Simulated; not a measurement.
Molecule: TaH2, charge 0, multiplicity 4. SMILES: [TaH2]
Coordinates optimised at B3LYP-D3(BJ)/def2-TZVP:
```
Ta
H 1 1.7923
H 1 1.7923 2 120.69
```
Charge 0, spin multiplicity 4.

Wanted: atomisation energy, in kcal/mol. Set-up: atomisation electronic, to ground-state atoms; def2 sets with scalar-relativistic core potentials past Kr; UHF or UKS for open shells; no dispersion term unless named; spin-orbit terms left out; LANL2DZ with its own core potentials from Na on. Ab initio and DFT rows: single points at B3LYP-D3(BJ) geometries. The spin state of an ion or metal species was assumed, not searched. At both levels the TaH2 solution breaks the molecule's symmetry: its two equivalent H atoms carry slightly different charges.

```tsv
species	coefficient	E at B3LYP/LANL2DZ, Eh	E at wB97X-V/def2-TZVPD, Eh
[TaH2] (TaH2) (quartet)	-1	-58.84403	-58.00543
H atom	+2	-0.49891	-0.50049
Ta atom	+1	-57.63785	-56.79372
```

 1 Eh = 627.5095 kcal/mol.

### Question
Compute it at each level from the table.

### Answer

- B3LYP/LANL2DZ: the sum of coefficient times E is 0.20836 Eh, or 130.75 kcal/mol. Result: 130.7 kcal/mol.
- wB97X-V/def2-TZVPD: the sum of coefficient times E is 0.21073 Eh, or 132.24 kcal/mol. Result: 132.2 kcal/mol.
